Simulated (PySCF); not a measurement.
# Electron correlation in Cu(19+) (copper, charge +19)

[Ne], closed-shell 1S. Computed with PySCF 2.14 in an even-tempered Gaussian basis (20 s from 4.2 bohr⁻², ratio 2.2; 12 p from 5.5 bohr⁻², ratio 2.2; 6 d from 28 bohr⁻², ratio 2.4; 5 f from 42 bohr⁻², ratio 2.4; 5 g from 63 bohr⁻², ratio 2.4), with the spin-free X2C one-electron Hamiltonian (Gaussian nucleus). Frozen: nothing; 10 electrons correlated; the 15 highest virtual orbitals of each spin left out.

```json
{"level": "CCSD", "correlation energy (mhartree)": "-393.99"}
{"level": "(T)", "correlation energy (mhartree)": "-0.30"}
{"level": "CCSD(T)", "correlation energy (mhartree)": "-394.29"}
```

Diagnostics: T1 = 0.00014, D1 = 0.0002, largest double amplitude 0.005.

Task: Is a single reference adequate?

Result: Yes, within this model without spin-orbit coupling: T1 lies below 0.03 and no double amplitude reaches 0.07.

Cost: the PySCF run behind this took 52 s (wall time) on 2 threads of Arm Neoverse V1. The host was shared, so the time is rough. Work shared with other runs, such as the integrals, isn't counted.
